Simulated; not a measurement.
## Nudged elastic band run: BH₂OSe, charge +1

Input:

```yaml
crystal:
  periodic: [false, false, false]
  atoms:
    - { symbol: O, position_ang: [-0.405471, 0.46945, -0.331002] }
    - { symbol: B, position_ang: [0.381969, -0.488429, 0.382331] }
    - { symbol: Se, position_ang: [1.322008, -1.638564, 1.244007] }
    - { symbol: H, position_ang: [-0.266604, 1.442895, -0.245415] }
    - { symbol: H, position_ang: [-1.031913, 0.214637, -1.049921] }
total_charge: 1
basis:
  gaussian: { orbitals: def2-TZVP }
hamiltonian:
  xc: pbe
neb:
  order_check: false
  images: 7
  f_tol: 0.05
  max_iterations: 60
  final_atoms:
    - { symbol: O, position_ang: [-1.21995195, -0.13973555, -0.65978073] }
    - { symbol: B, position_ang: [-0.14996785, -0.25080722, 0.00692634] }
    - { symbol: Se, position_ang: [1.31859787, -0.49965126, 1.11280114] }
    - { symbol: H, position_ang: [1.45523372, 0.98865578, 1.16000379] }
    - { symbol: H, position_ang: [-1.40392278, -0.09847275, -1.61995054] }
  initial_path:
    images:
      - { positions_ang: [[-0.405471, 0.46945, -0.331002], [0.381969, -0.488429, 0.382331], [1.322008, -1.638564, 1.244007], [-0.266604, 1.442895, -0.245415], [-1.031913, 0.214637, -1.049921]] }
      - { positions_ang: [[-0.51548342, 0.44351126, -0.32940199], [0.33028593, -0.45662295, 0.36957696], [1.33106572, -1.54339635, 1.21802678], [-0.11318574, 1.34779278, -0.15489439], [-1.03269349, 0.20870425, -1.10330737]] }
      - { positions_ang: [[-0.62549585, 0.41757252, -0.32780197], [0.27860286, -0.4248169, 0.35682292], [1.34012344, -1.44822869, 1.19204656], [0.04023253, 1.25269057, -0.06437377], [-1.03347398, 0.2027715, -1.15669374]] }
      - { positions_ang: [[-0.73550827, 0.39163378, -0.32620196], [0.22691979, -0.39301084, 0.34406888], [1.34918116, -1.35306104, 1.16606634], [0.19365079, 1.15758835, 0.02614684], [-1.03425446, 0.19683874, -1.21008011]] }
      - { positions_ang: [[-0.8455207, 0.36569504, -0.32460194], [0.17523672, -0.36120479, 0.33131485], [1.35823887, -1.25789338, 1.14008612], [0.34706905, 1.06248614, 0.11666746], [-1.03503495, 0.19090599, -1.26346648]] }
      - { positions_ang: [[-0.93912851, 0.23933739, -0.40839664], [0.09393558, -0.3336054, 0.25021772], [1.34832862, -1.06833285, 1.13326487], [0.62411022, 1.04402855, 0.37750154], [-1.12725691, 0.11856131, -1.3525875]] }
      - { positions_ang: [[-1.03273632, 0.11297975, -0.49219134], [0.01263443, -0.30600601, 0.1691206], [1.33841837, -0.87877232, 1.12644363], [0.90115139, 1.02557096, 0.63833562], [-1.21947887, 0.04621662, -1.44170851]] }
      - { positions_ang: [[-1.12634414, -0.0133779, -0.57598603], [-0.06866671, -0.27840662, 0.08802347], [1.32850812, -0.68921179, 1.11962239], [1.17819255, 1.00711337, 0.8991697], [-1.31170083, -0.02612806, -1.53082953]] }
      - { positions_ang: [[-1.21995195, -0.13973555, -0.65978073], [-0.14996785, -0.25080722, 0.00692634], [1.31859787, -0.49965126, 1.11280114], [1.45523372, 0.98865578, 1.16000379], [-1.40392278, -0.09847275, -1.61995054]] }
```

Launched with:

```bash
$ dft run input.yaml --threads 2 --pin off --max-ram 3072MiB --backend cpu --events-out ev --progress --plain --runs-dir out
```

Output, in part (warnings, iteration lines, the closing report on the highest movable image, with atoms numbered from 0):

```
NEB end point (image 0): max|allowed force component| = 1.171e-2 eV/Å (the criterion of neb.relax_end_points is 1.000e-2)
NEB end point (image 8): max|allowed force component| = 1.008e-2 eV/Å (the criterion of neb.relax_end_points is 1.000e-2)
NEB iter   1: max|band force component| = 3.740e0 eV/Å  barrier→ = 1.7993 eV  barrier← = 3.1322 eV  Δτ_max = 0.2000 Å  (261 SCF iters)
NEB iter   2: max|band force component| = 2.431e0 eV/Å  barrier→ = 1.4579 eV  barrier← = 2.7908 eV  Δτ_max = 0.2000 Å  (254 SCF iters)
NEB iter   3: max|band force component| = 4.970e0 eV/Å  barrier→ = 1.3267 eV  barrier← = 2.6595 eV  Δτ_max = 0.0948 Å  (249 SCF iters)
NEB iter   4: max|band force component| = 9.195e-1 eV/Å  barrier→ = 1.2681 eV  barrier← = 2.6010 eV  Δτ_max = 0.0938 Å  (215 SCF iters)
NEB iter   5: max|band force component| = 9.387e-1 eV/Å  barrier→ = 1.2184 eV  barrier← = 2.5512 eV  CI = image 3  Δτ_max = 0.1706 Å  (237 SCF iters)
NEB iter   6: max|band force component| = 8.524e-1 eV/Å  barrier→ = 1.3723 eV  barrier← = 2.7051 eV  CI = image 3  Δτ_max = 0.0730 Å  (216 SCF iters)
NEB iter   7: max|band force component| = 2.210e-1 eV/Å  barrier→ = 1.3627 eV  barrier← = 2.6956 eV  CI = image 3  Δτ_max = 0.0178 Å  (217 SCF iters)
NEB iter   8: max|band force component| = 6.335e-2 eV/Å  barrier→ = 1.3595 eV  barrier← = 2.6924 eV  CI = image 3  Δτ_max = 0.0141 Å  (223 SCF iters)
NEB iter   9: max|band force component| = 6.324e-2 eV/Å  barrier→ = 1.3592 eV  barrier← = 2.6921 eV  CI = image 3  Δτ_max = 0.0034 Å  (218 SCF iters)
NEB iter  10: max|band force component| = 2.082e-2 eV/Å  barrier→ = 1.3592 eV  barrier← = 2.6920 eV  CI = image 3  Δτ_max = 0.0000 Å  (504 SCF iters)
Total energy: -68084.15511111 eV, -2502.0465512354 hartree
Atom 0 at    -0.814654     0.414069    -0.274750 Å, force     0.009427    -0.021668     0.003315 eV/Å
Atom 1 at    -0.041162    -0.591104     0.309375 Å, force    -0.009589     0.016394    -0.005740 eV/Å
Atom 2 at     1.445524    -0.976919     1.142701 Å, force     0.000668    -0.001633     0.002335 eV/Å
Atom 3 at     0.388095     0.740162     0.075054 Å, force     0.002364     0.001185    -0.001350 eV/Å
Atom 4 at    -0.977814     0.413781    -1.252379 Å, force    -0.002870     0.005722     0.001440 eV/Å
Dipole moment:    -0.679876     0.464655    -0.815780 e Å
```

It converged. A vibrational analysis at the climbing image gives one clearly imaginary mode, 1466i cm⁻¹: a first-order saddle point. The orbitals stay closed-shell, which can raise the energy where a bond breaks towards radicals; this wasn't checked here. Limits of this set-up: the dipole of an ion depends on the origin.

Final band (atoms are numbered from 1 in the order of the input):

| image | path coordinate (Å) | energy (eV) | O1–H4 (Å) | Se3–H4 (Å) |
| --- | --- | --- | --- | --- |
| 0 | 0.00 | 0.00 | 0.99 | 3.77 |
| 1 | 0.49 | 0.14 | 0.99 | 3.40 |
| 2 | 0.98 | 0.62 | 1.01 | 2.85 |
| 3 | 1.47 | 1.36 | 1.29 | 2.28 |
| 4 | 1.88 | 0.51 | 1.74 | 1.90 |
| 5 | 2.29 | -0.57 | 2.22 | 1.59 |
| 6 | 2.71 | -1.04 | 2.69 | 1.52 |
| 7 | 3.12 | -1.26 | 3.11 | 1.50 |
| 8 | 3.53 | -1.33 | 3.43 | 1.50 |

The run took 2.8 min on 2 threads of Arm Neoverse N1, on a shared host, peak memory 0.18 GiB.
